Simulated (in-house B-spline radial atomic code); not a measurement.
Ionisation energies with and without relativity, with size and susceptibility from the Dirac run. Dirac energy differences include first-order Breit, QED and recoil terms. NIST's values go from ground level to ground level; the uncertainty of those that are theory runs from under 0.1 % in few-electron ions to several per cent in heavy many-electron ones. Computed with an all-electron radial atomic-structure program (B-spline basis): non-relativistic Hartree-Fock and Dirac-Hartree-Fock, averages of the configuration (point nuclei without relativity, finite nuclei with it).

| ion | configuration | configuration after | ionisation non-relativistic (eV) | ionisation Dirac Breit and QED (eV) | tabulated value (eV) | radius at density 0.001 (bohr) | diamagnetic susceptibility (10⁻⁶ cm³/mol) |
| --- | --- | --- | --- | --- | --- | --- | --- |
| Ac4+ | [Xe] 4f14 5d10 6s2 6p5 | [Xe] 4f14 5d10 6s2 6p4 | 56.09 | 57.77 | 55 | 3.548 | -37.039 |
| Th4+ | [Xe] 4f14 5d10 6s2 6p6 | [Xe] 4f14 5d10 6s2 6p5 | 58.79 | 60.60 | 58 | 3.511 | -37.73 |
| Pa4+ | [Rn] 5f1 | [Xe] 4f14 5d10 6s2 6p6 | 50.34 | 42.76 | 44.3 | 3.477 | -37.735 |
| U4+ | [Rn] 5f2 | [Rn] 5f1 | 52.49 | 44.62 | 46 | 3.439 | -37.618 |
| Np4+ | [Rn] 5f3 | [Rn] 5f2 | 54.58 | 46.40 | 48 | 3.401 | -37.42 |
| Pu4+ | [Rn] 5f4 | [Rn] 5f3 | 56.62 | 48.11 | 49 | 3.363 | -37.166 |
| Am4+ | [Rn] 5f5 | [Rn] 5f4 | 58.61 | 49.75 | 50 | 3.326 | -36.873 |
| Cm4+ | [Rn] 5f6 | [Rn] 5f5 | 60.57 | 51.33 | 51 | 3.29 | -36.553 |
| Bk4+ | [Rn] 5f7 | [Rn] 5f6 | 62.49 | 52.86 | 56 | 3.255 | -36.214 |
| Cf4+ | [Rn] 5f8 | [Rn] 5f7 | ? | ? | ? | ? | ? |
| Es4+ | [Rn] 5f9 | [Rn] 5f8 | ? | ? | ? | ? | ? |
| Fm4+ | [Rn] 5f10 | [Rn] 5f9 | 68.10 | 57.20 | 55 | 3.159 | -35.133 |
| Md4+ | [Rn] 5f11 | [Rn] 5f10 | 69.92 | 58.57 | 54.1 | 3.129 | -34.763 |
| No4+ | [Rn] 5f12 | [Rn] 5f11 | ? | ? | ? | ? | ? |
| Lr4+ | [Rn] 5f13 | [Rn] 5f12 | 73.50 | 61.20 | 56 | 3.073 | -34.023 |

Question: Fill in the row of Cf4+.

Answer: ionisation non-relativistic (eV): 64.39; ionisation Dirac Breit and QED (eV): 54.35; tabulated value (eV): 51.9; radius at density 0.001 (bohr): 3.222; diamagnetic susceptibility (10⁻⁶ cm³/mol): -35.861.

Question: Fill in the row of Es4+.

Answer: ionisation non-relativistic (eV): 66.26; ionisation Dirac Breit and QED (eV): 55.80; tabulated value (eV): 54.1; radius at density 0.001 (bohr): 3.19; diamagnetic susceptibility (10⁻⁶ cm³/mol): -35.5.

Question: Fill in the row of No4+.

Answer: ionisation non-relativistic (eV): 71.72; ionisation Dirac Breit and QED (eV): 59.90; tabulated value (eV): 60; radius at density 0.001 (bohr): 3.101; diamagnetic susceptibility (10⁻⁶ cm³/mol): -34.393.

Cost: 60 timed runs behind this took 0.09 to 3.1 s of wall time each (median 0.67 s), on one thread (processor not recorded).
